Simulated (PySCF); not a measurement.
This PySCF input asks for the NMR shieldings of `CN(C)[SiH2][SiH2]Br`, C2H10BrNSi2; the geometry comes from GFN2-xTB.

```python
import basis_set_exchange as bse
import numpy as np
from pyscf import gto, dft
from pyscf.prop import nmr

atoms = """
C    -0.923046    1.257465    0.485656
N    -0.715939   -0.155531    0.295889
C    -1.932745   -0.902143    0.482279
Si    0.507804   -0.792978   -0.727780
Si    2.412708    0.408088   -0.274562
Br    4.100667   -0.708792   -1.213242
H    -1.641595    1.663691   -0.237355
H     0.015271    1.798464    0.377890
H    -1.316004    1.440586    1.490271
H    -2.691220   -0.636044   -0.263482
H    -1.726769   -1.965226    0.398369
H    -2.344093   -0.699336    1.474679
H     0.209294   -0.781562   -2.177592
H     0.612870   -2.202908   -0.335613
H     2.871323    0.555977    1.106093
H     2.553877    1.729193   -0.892912
"""
names = dict.fromkeys(["C", "N", "Si", "Br", "H"], "pcSseg-1")
basis = {el: gto.basis.parse(bse.get_basis(n, elements=[el], fmt="nwchem")) for el, n in names.items()}
mol = gto.M(atom=atoms, basis=basis, charge=0, verbose=0)
mf = dft.RKS(mol, xc="PBE0")
mf.grids.level = 2
mf.grids.alignment = dft.numint.BLKSIZE   # the property module wants whole blocks of grid points
mf.conv_tol = 1e-9
mf.kernel()

calc = nmr.RKS(mf)   # GIAO
C = mf.mo_coeff
Co = C[:, mf.mo_occ > 0]
resp = mf.gen_response(singlet=True, hermi=2)
def vind(x):   # induced exchange potential for any number of trial vectors
    d = np.einsum("pi,xij,qj->xpq", C, 2 * x.reshape(-1, C.shape[1], Co.shape[1]), Co, optimize=True)
    return np.einsum("xpq,pi,qj->xij", resp(d - d.transpose(0, 2, 1)), C, Co, optimize=True).ravel()
mo1, _ = nmr.rhf.solve_mo1(calc, with_cphf=vind)
sigma = calc.kernel(mo1)
for i, s in enumerate(sigma):   # ppm
    w = np.linalg.eigvalsh((s + s.T) / 2)
    print("%2d %-2s iso %8.1f  s11 %8.1f  s22 %8.1f  s33 %8.1f" % (i, mol.atom_pure_symbol(i), w.mean(), *w))
```

Task: What does it print?

Result: 
```
 0 C  iso    143.3  s11    122.7  s22    124.4  s33    182.8
 1 N  iso    254.8  s11    223.9  s22    260.5  s33    280.0
 2 C  iso    143.0  s11    120.8  s22    122.1  s33    186.3
 3 Si iso    388.5  s11    321.9  s22    354.6  s33    489.0
 4 Si iso    394.1  s11    356.6  s22    376.8  s33    449.0
 5 Br iso   2957.8  s11   2830.0  s22   2983.3  s33   3060.0
 6 H  iso     29.2  s11     25.3  s22     26.6  s33     35.7
 7 H  iso     29.5  s11     23.9  s22     30.2  s33     34.4
 8 H  iso     29.2  s11     25.2  s22     26.4  s33     35.9
 9 H  iso     29.2  s11     24.9  s22     26.8  s33     36.0
10 H  iso     28.9  s11     24.1  s22     27.5  s33     35.0
11 H  iso     29.2  s11     24.8  s22     26.5  s33     36.2
12 H  iso     26.7  s11     22.7  s22     25.9  s33     31.4
13 H  iso     26.9  s11     23.1  s22     26.9  s33     30.6
14 H  iso     26.3  s11     21.1  s22     25.9  s33     31.9
15 H  iso     26.2  s11     20.9  s22     25.9  s33     31.9
```

These numbers come from an equivalent density-fitted implementation of the same equations, which agrees with the script to about 0.01 ppm for H and up to a few tenths of a ppm for heavy atoms, so last digits may differ.

Relativistic effects, spin–orbit coupling among them, are left out; they matter for Br and for the light atoms bonded to it.

Size and cost of the density-fitted run: 190 basis functions, 60 s wall time on 1 thread of an Intel Xeon Platinum 8259CL, shared host; peak memory 0.9 GiB.
